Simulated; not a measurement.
Reactions of C₂H₅Cl₂Ga (`C[CH2][Ga]([Cl])[Cl]`).

Isolated molecules relaxed with PBE0-D4/def2-TZVP; ΔE leaves out vibrations. CCSD(T)/CBS is the MP2 limit (def2-TZVPP, def2-QZVPP) plus CCSD(T) − MP2 in def2-TZVPP, frozen cores. This one scheme is used for every species. Functionals use def2-TZVPP. Triplets are unrestricted, without spin–orbit coupling. Elements past krypton have def2 core potentials. For Br, Ga, I, Se outer-core shells are correlated without core-valence functions, which leaves a few kJ/mol of doubt a bond. Scalar relativity is left out up to krypton. One conformer a species, not always the lowest.

| reaction | CCSD(T)/CBS(def2) (eV) |
| --- | --- |
| `C[CH2][Ga]([Cl])[Cl]` + HBr → `[Cl][Ga]([Cl])[Br]` + `CC` | -1.21 |
| `C[CH2][Ga]([Cl])[Cl]` + `O[SiH](F)I` → `[Cl][Ga]([Cl])[I]` + `CC[SiH](O)F` | -0.35 |
| `C[CH2][Ga]([Cl])[Cl]` + `CCCCO` → `CCCCOC` + `[CH3][Ga]([Cl])[Cl]` | ? |
| `C[CH2][Ga]([Cl])[Cl]` → `[Cl][GaH][Cl]` + `C=C` | 1.51 |
| `C[CH2][Ga]([Cl])[Cl]` + H₂Se → `[Cl][Ga]([Cl])[SeH]` + `CC` | -1.08 |
| `C[CH2][Ga]([Cl])[Cl]` + H₂ → `C[CH2][GaH][Cl]` + HCl | 1.13 |
| `C[CH2][Ga]([Cl])[Cl]` → `[CH3][Ga]([Cl])[Cl]` + `[CH2]` (triplet) | 4.41 |
| `C[CH2][Ga]([Cl])[Cl]` + CH₃OH → `C[O][Ga]([Cl])[Cl]` + `CC` | ? |
| `C[CH2][Ga]([Cl])[Cl]` + H₂ → `[Cl][GaH][Cl]` + `CC` | -0.21 |
| `C[CH2][Ga]([Cl])[Cl]` + H–F → `[F][Ga]([Cl])[Cl]` + `CC` | ? |

Q: Fill in the missing values. (An estimate is asked.)

A: Computed: `C[CH2][Ga]([Cl])[Cl]` + `CCCCO` → `CCCCOC` + `[CH3][Ga]([Cl])[Cl]`: +0.30 eV; `C[CH2][Ga]([Cl])[Cl]` + CH₃OH → `C[O][Ga]([Cl])[Cl]` + `CC`: -0.52 eV; `C[CH2][Ga]([Cl])[Cl]` + H–F → `[F][Ga]([Cl])[Cl]` + `CC`: -0.67 eV.

Largest T1 diagnostic: 0.013, for `C[O][Ga]([Cl])[Cl]`.

Wall times of runs on species here (2 to 18 atoms): PBE0-D4/def2-TZVPP single point (22 runs), 0.05 to 8 s each on 2 to 4 threads, plus one NVIDIA H100 GPU for one of the runs; PBE0-D4/def2-TZVP vibrational analysis (21 runs), 0.15 s to 3.9 min each on 2 to 4 threads. They ran on various AMD EPYC, Arm Neoverse and Intel Xeon processors (where recorded). Some hosts and some GPUs were shared, and the program was a development build.
